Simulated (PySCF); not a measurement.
Species: C4H8NO2Si (doublet state).
Geometry (GFN2-xTB, Å), atoms numbered from 1 in this order:
```xyz
16
C4H8NO2Si angstrom
C      2.6274   -0.9056    0.6231
N      1.5890   -0.8418    0.0007
C      0.9735    0.1899   -0.8404
O     -0.0402   -0.3606   -1.5897
C     -1.0556   -1.0390   -0.8367
Si    -1.8646    0.2471    0.3175
C     -0.2801    1.0776    0.9920
O      0.6389    1.3010   -0.0854
H      3.4740   -0.2472    0.7619
H      1.7086    0.5557   -1.5757
H     -0.5904   -1.8672   -0.2891
H     -1.7212   -1.4584   -1.5905
H     -2.6093   -0.3885    1.4035
H     -2.6261    1.2130   -0.4740
H     -0.4428    2.0696    1.4138
H      0.2114    0.4634    1.7576
```

The hyperfine couplings belong to this conformer and change with its torsions.

The species is `[H]/[C]=N\C1OC[SiH2]CO1` [radical].

Method used: UKS B3LYP, pcH-1 on C H N O Si, non-relativistic, mean-field spin-orbit, GIAO in PySCF. Isolated species at its GFN2-xTB geometry (one conformer only). GFN2-xTB frequencies show an imaginary mode (40i cm⁻¹), so this geometry is no minimum at that level. A GFN2-xTB geometry isn't a minimum of the functional, and hyperfine couplings can be far from their values at a DFT geometry. No stability test was run, so a lower SCF solution isn't excluded.

Problem. Where do the isotropic ENDOR lines of N2, H9, H10, H11/H16 and H12/H15 fall at 1216.2 mT, to first order?

Solution. ν± = |νn ± a/2|, one line for each electron-spin manifold; νn = |g_N| × 7.62259 MHz/T × B.

| nuclei | isotope | g_N | νn (MHz) | a_iso (MHz) | lower line (MHz) | upper line (MHz) |
| --- | --- | --- | --- | --- | --- | --- |
| N2 | 14N | 0.4038 | 3.74 | 91.48 | 42.00 | 49.48 |
| H9 | 1H | 5.5857 | 51.78 | 212.87 | 54.65 | 158.22 |
| H10 | 1H | 5.5857 | 51.78 | 8.37 | 47.60 | 55.97 |
| H11/H16 | 1H | 5.5857 | 51.78 | 3.65 | 49.96 | 53.61 |
| H12/H15 | 1H | 5.5857 | 51.78 | 1.06 | 51.25 | 52.31 |

Problem. Which pairs are centred on the nuclear Larmor frequency, and which on half the coupling?

Solution. Centred on νn, since |a| < 2νn: H10, H11/H16 and H12/H15. Centred on |a|/2 and split by 2νn: N2 and H9.

Means are taken over nuclei equivalent by connectivity, which assumes that they swap fast.

Largest spin populations (Mulliken): C1 (+0.68), N2 (+0.14), H9 (+0.09) and C3 (+0.06). No atom but C1 exceeds +0.15.

Cost: the PySCF run behind this (16 atoms in its input) took 55 s of wall time on one thread of AMD EPYC 9R45, with a peak memory of 0.97 GiB. The host was shared with other jobs.
